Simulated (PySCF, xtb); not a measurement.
Al(F)(Me)(NCO) (C₂H₃AlFNO), SMILES [CH3][Al]([F])[N]=C=O.

GFN2-xTB run with xtb at its own geometry gives an orbital gap of 4.70 eV and a dipole moment of 3.84 D.

Coordinates come from a r2SCAN-D4/def2-SVP optimisation. The structure was generated by enumeration; whether it is a known compound was not checked. Other conformers were not sampled.

Q: What does ωB97X/def2-TZVP (PySCF) give? (An estimate is asked for; the answer gives what the named calculation found.)

A: gap 12.20 eV (levels -11.08 and 1.12 eV), dipole 2.77 D.
